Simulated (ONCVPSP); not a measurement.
## Am (Z = 95): one change to an ONCV potential, before and after

```
Element                 : americium (Am)
Generator               : ONCVPSP 4.0.1
Type                    : optimised norm-conserving Vanderbilt (ONCV)
Functional              : PBE
Relativity              : scalar-relativistic
Frozen core             : [Xe] 4f14 5d10 6s2
Valence charge          : 15
Reference configuration : 5f7 6p6 7s1 7p1
Partial waves           : 7s: rc 3.45 bohr, ncon 4, nbas 9, qcut 1.7 1/bohr, 1 projector; 6p+7p: rc 3.35 bohr, ncon 5, nbas 9, qcut 3.6 1/bohr, 3 projectors, debl 1.4 Ha; d scattering state at 0.1 Ha: rc 2.95 bohr, ncon 5, nbas 10, qcut 3.8 1/bohr, 2 projectors, debl 1 Ha; 5f: rc 1.65 bohr, ncon 3, nbas 8, qcut 8.7 1/bohr, 2 projectors, debl 3.6 Ha
Local potential         : polynomial inside 1.15 bohr (lpopt 5, dvloc0 6 Ha)
Core correction         : Teter function, fcfact 4.75, rcfact 1.55
```

In the d channel the program set the typed energies aside and used 0.050, 1.050 Ha.

Change: s: rc 3.82.

Cutoffs: the cutoffs (Ha) at which the residual kinetic energy of the hardest occupied pseudo-wave falls to 1 and 0.1 mHa per electron; they do not see the model core or the augmentation charge, which bear on the density cutoff. Errors are all-electron minus pseudo energies relative to the spin-unpolarised reference configuration.

Problem. How do hardness, ghosts and transferability respond?

Solution. The potential gets neither clearly harder nor softer (34 Ha and 40 Ha → 34 Ha and 40 Ha); both files keep a bound ghost (s); of the 4 tests that both files solve, the error grows in 2 and shrinks in 2 by more than 15 % and 0.3 meV (median size 8.7 → 9.5 meV).

| quantity | base | changed |
| --- | --- | --- |
| cutoff, loose | 34 Ha | 34 Ha |
| cutoff, tight | 40 Ha | 40 Ha |
| loose cutoff by channel | s 2.9 Ha, p 5.1 Ha, f 34 Ha | s 1.8 Ha, p 5.1 Ha, f 34 Ha |
| bound ghosts | s | s |
| GHOST(+) flags under 300 eV | p at 71.1 eV, d at 112.4 eV | p at 71.1 eV, d at 112.4 eV |
| error for 5f7 6p6 7s2 7p0, meV [ΔE -3.07 eV] | -3.0 | -6.1 |
| error for 5f7 6p6 7s1 7p0, meV [ΔE 3.33 eV] | -1.8 | -1.5 |
| error for 5f7 6p6 7s0 7p0, meV [ΔE 15.20 eV] | -14 | -22 |
| error for 5f6 6p6 6d1 7s2 7p0, meV [ΔE -0.42 eV] | -33 | -13 |
| p: phases at 3.39 bohr within 0.05 rad from the reference energy up to (Ha; the scan ends near 5) | 2.4 | 2.4 |
| d: phases at 2.99 bohr within 0.05 rad from the reference energy up to (Ha; the scan ends near 5) | 3.6 | 3.6 |
| f: phases at 1.67 bohr within 0.05 rad from the reference energy up to (Ha; the scan ends near 5) | to the end of the scan | to the end of the scan |
| rms error of d²Exc/dni dnj with the model core, mHa | 1.06 | 1.07 |

 A true bound ghost makes a file unfit for plane-wave use even where its test errors are small: the radial tests pick states by their node count and pass the ghost by.

The phases are scanned on a grid, which can step over a narrow ghost, so a range of agreement may be shorter than given.

Time and hardware: of two timed runs behind this, the shorter took 9.2 s of wall time and the longer 9.3 s, on one thread (processor not recorded).
